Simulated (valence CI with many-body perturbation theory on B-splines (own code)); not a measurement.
**Sensitivity of CI+MBPT for Fr⁶⁶⁺**

Calculated by configuration interaction combined with many-body perturbation theory (CI+MBPT): three valence electrons over a frozen Dirac-Fock core [Ar], radial functions for each j: 6 s, 6 p, 5 d, 5 f, 1 g, with the one-electron correlation potential Σ1, the two-electron term Σ2, the three-electron term Σ3, Breit, model QED; selected CI, second order for the rest, scaled by the run's own slope (own B-spline code, finite nucleus).

No measured spectrum was set against this ion. As an estimate, large intervals hold to a few tenths of a per cent, small ones and those within an open d or f shell to about a per cent. The list stops below the first excitations out of the core. Only levels of the ground parity were solved; by the run's estimate the other parity begins above the list, which can be wrong where configurations are misplaced.

The reference run has the lowest level (3d3/2^3) J=3/2 and an ionisation energy of 7670.20 eV. Its largest variational space holds 2122 state functions.

Levels are named by their leading jj configuration (3d3/2^4 stands for four electrons in 3d with j = 3/2), which in mixed levels can hold well under half, so a name can repeat and another be missing. Letters in brackets count levels of one name in rising energy.

Changed runs:
A. size limit of the variational space 10000 → 1500; second order for the rest on → off
B. selection threshold (hartree) 2e-08 → 1e-06; QED terms on → off
C. natural orbitals for correlation on → off
D. cutoff of virtual states (hartree) 15138 → 264.5 (bad on purpose)

Excitation energies of the reference run in cm⁻¹, and shifts in cm⁻¹:

```
                    Level  Reference         A      B      C      D
(3d3/2^2 3d5/2) J=5/2 [a]    1195020       +11  -3237  -1049   -705
    (3d3/2^2 3d5/2) J=3/2    1254720      +5.4  -3222   -578   -603
    (3d3/2^2 3d5/2) J=9/2    1284970      -1.5  -3235   -651   -364
    (3d3/2^2 3d5/2) J=7/2    1294780       +10  -3255   -570   -481
    (3d3/2^2 3d5/2) J=1/2    1308670      -1.7  -3229   -182   -568
(3d3/2^2 3d5/2) J=5/2 [b]    1555090       +12  -3279  +1327   -273
   Ionisation energy (eV)    7670.20  -0.00022  -0.43  -0.34  -0.81
```

Timing: 5 timed runs behind this took 8 to 12 s of wall time each (median 11 s), on one thread of Arm Neoverse V2. The hosts were shared, so the times are rough.
